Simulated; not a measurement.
The radium ion Ra3+, configuration [Xe] 4f14 5d10 6s1.75 6p5 7p0.25 (fractional occupations, a model configuration).

Calculated with a radial shooting solver on a logarithmic mesh with Libxc functionals: Dirac Kohn-Sham, HCTH/407, spin-unpolarised, spherical densities, point nucleus; open shells fill j = l - 1/2 first.

Energy parts (hartree):
total: -25061.4562
kinetic: 30057.8304
electron-nucleus: -64047.9532
Hartree: 9383.3079
exchange-correlation: -454.6413

Orbitals (lengths in bohr, moments of r in powers of bohr; <r^-3> diverges for s and p1/2):
[
 {"orbital": "1s1/2", "occ.": "2", "eigenvalue (hartree)": "-3822.895", "<r>": "0.01455", "<r^-3>": "-"},
 {"orbital": "2s1/2", "occ.": "2", "eigenvalue (hartree)": "-703.1346", "<r>": "0.06042", "<r^-3>": "-"},
 {"orbital": "2p1/2", "occ.": "2", "eigenvalue (hartree)": "-677.0944", "<r>": "0.04920", "<r^-3>": "-"},
 {"orbital": "2p3/2", "occ.": "4", "eigenvalue (hartree)": "-564.0500", "<r>": "0.05889", "<r^-3>": "30090"},
 {"orbital": "3s1/2", "occ.": "2", "eigenvalue (hartree)": "-175.2355", "<r>": "0.1571", "<r^-3>": "-"},
 {"orbital": "3p1/2", "occ.": "2", "eigenvalue (hartree)": "-163.4253", "<r>": "0.1480", "<r^-3>": "-"},
 {"orbital": "3p3/2", "occ.": "4", "eigenvalue (hartree)": "-137.6758", "<r>": "0.1655", "<r^-3>": "7323"},
 {"orbital": "3d3/2", "occ.": "4", "eigenvalue (hartree)": "-118.6994", "<r>": "0.1430", "<r^-3>": "1298"},
 {"orbital": "3d5/2", "occ.": "6", "eigenvalue (hartree)": "-113.3530", "<r>": "0.1483", "<r^-3>": "1024"},
 {"orbital": "4s1/2", "occ.": "2", "eigenvalue (hartree)": "-43.76928", "<r>": "0.3434", "<r^-3>": "-"},
 {"orbital": "4p1/2", "occ.": "2", "eigenvalue (hartree)": "-38.52422", "<r>": "0.3427", "<r^-3>": "-"},
 {"orbital": "4p3/2", "occ.": "4", "eigenvalue (hartree)": "-31.95571", "<r>": "0.3783", "<r^-3>": "1883"},
 {"orbital": "4d3/2", "occ.": "4", "eigenvalue (hartree)": "-23.51817", "<r>": "0.3773", "<r^-3>": "309.6"},
 {"orbital": "4d5/2", "occ.": "6", "eigenvalue (hartree)": "-22.29601", "<r>": "0.3883", "<r^-3>": "237.9"},
 {"orbital": "4f5/2", "occ.": "6", "eigenvalue (hartree)": "-11.23007", "<r>": "0.3840", "<r^-3>": "56.66"},
 {"orbital": "4f7/2", "occ.": "8", "eigenvalue (hartree)": "-10.92529", "<r>": "0.3896", "<r^-3>": "53.31"},
 {"orbital": "5s1/2", "occ.": "2", "eigenvalue (hartree)": "-9.88710", "<r>": "0.7309", "<r^-3>": "-"},
 {"orbital": "5p1/2", "occ.": "2", "eigenvalue (hartree)": "-7.93270", "<r>": "0.7661", "<r^-3>": "-"},
 {"orbital": "5p3/2", "occ.": "4", "eigenvalue (hartree)": "-6.48366", "<r>": "0.8469", "<r^-3>": "412.9"},
 {"orbital": "5d3/2", "occ.": "4", "eigenvalue (hartree)": "-3.64549", "<r>": "0.9723", "<r^-3>": "53.56"},
 {"orbital": "5d5/2", "occ.": "6", "eigenvalue (hartree)": "-3.43788", "<r>": "1.002", "<r^-3>": "40.58"},
 {"orbital": "6s1/2", "occ.": "1.75", "eigenvalue (hartree)": "-2.19844", "<r>": "1.636", "<r^-3>": "-"},
 {"orbital": "6p1/2", "occ.": "2", "eigenvalue (hartree)": "-1.65649", "<r>": "1.829", "<r^-3>": "-"},
 {"orbital": "6p3/2", "occ.": "3", "eigenvalue (hartree)": "-1.41910", "<r>": "2.034", "<r^-3>": "66.85"},
 {"orbital": "6d3/2", "occ.": "0", "eigenvalue (hartree)": "-0.78546", "<r>": "2.802", "<r^-3>": "5.786"},
 {"orbital": "7s1/2", "occ.": "0", "eigenvalue (hartree)": "-0.76350", "<r>": "3.638", "<r^-3>": "-"},
 {"orbital": "6d5/2", "occ.": "0", "eigenvalue (hartree)": "-0.76312", "<r>": "2.887", "<r^-3>": "4.395"},
 {"orbital": "7p1/2", "occ.": "0.25", "eigenvalue (hartree)": "-0.62437", "<r>": "4.122", "<r^-3>": "-"},
 {"orbital": "7p3/2", "occ.": "0", "eigenvalue (hartree)": "-0.57614", "<r>": "4.413", "<r^-3>": "14.41"}
]

The highest occupied level is 7p1/2 at -16.990 eV. The configuration is held as typed, so some empty levels lie below it. Summed over all electrons, <r^2> = 54.05 bohr^2, which gives a Langevin (diamagnetic) susceptibility term of -42.8 x 10^-6 cm^3/mol. The density falls to 0.001 e/bohr^3 at r = 3.92 bohr.

Timing: the run behind this took 0.27 s (wall time) on one thread (processor not recorded).
